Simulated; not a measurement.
Rn II, configuration [Hg] 6p5 (the NIST ground configuration).

All-electron calculation, scalar-relativistic Kohn-Sham, exchange-only B88, spin-unpolarised, spherical densities, point nucleus. Program: a radial shooting solver on a logarithmic mesh with Libxc functionals.

Energy parts (hartree):
part                   energy
total             -23552.6583
kinetic            27037.7927
electron-nucleus  -59095.3356
Hartree             8920.5705
exchange            -415.6859

Orbitals (lengths in bohr, moments of r in powers of bohr; r(max) is where P^2 peaks; r(90%) holds 90 % of the orbital's charge):
orbital  occ.  eigenvalue (hartree)   <1/r>    r(max)  r(90%)
1s          2             -3626.053   109.5  0.009115  0.0277
2s          2             -660.5318   25.75   0.05338  0.0985
2p          6             -559.8986   22.18   0.04490  0.0947
3s          2             -162.2119   9.526    0.1507   0.239
3p          6             -133.7720   8.506    0.1519   0.248
3d         10             -106.5897   7.949    0.1239   0.233
4s          2             -38.88861   4.127    0.3373   0.510
4p          6             -29.58187   3.679    0.3577   0.552
4d         10             -19.37907   3.317    0.3621   0.592
4f         14              -8.25801   2.951    0.3207   0.639
5s          2              -7.70922   1.793    0.7193    1.09
5p          6              -4.99269   1.544    0.8006    1.25
5d         10              -1.99703   1.221    0.9351    1.59
6s          2              -1.09174  0.7045     1.638    2.65
6p          5              -0.54907  0.5379     2.027    3.48

The highest occupied level is 6p at -14.941 eV. The density falls to 0.001 e/bohr^3 at r = 4.30 bohr. For comparison, the ionisation energy in NIST's Atomic Spectra Database is 19.0 eV (theoretical). In exact Kohn-Sham theory the highest level is minus the ionisation energy, but local and semilocal functionals leave it too shallow, through self-interaction and a potential that decays too fast; potentials with the right tail come closer. Summed over all electrons, <r^2> = 65.52 bohr^2, which gives a Langevin (diamagnetic) susceptibility term of -51.9 x 10^-6 cm^3/mol.

Beside tabulated values, note that spin-unpolarised runs miss the spin-polarisation part of the exchange energy of open shells, and scalar-relativistic runs lack spin-orbit coupling.

The run behind this took 0.13 s of wall time on one thread (processor not recorded).
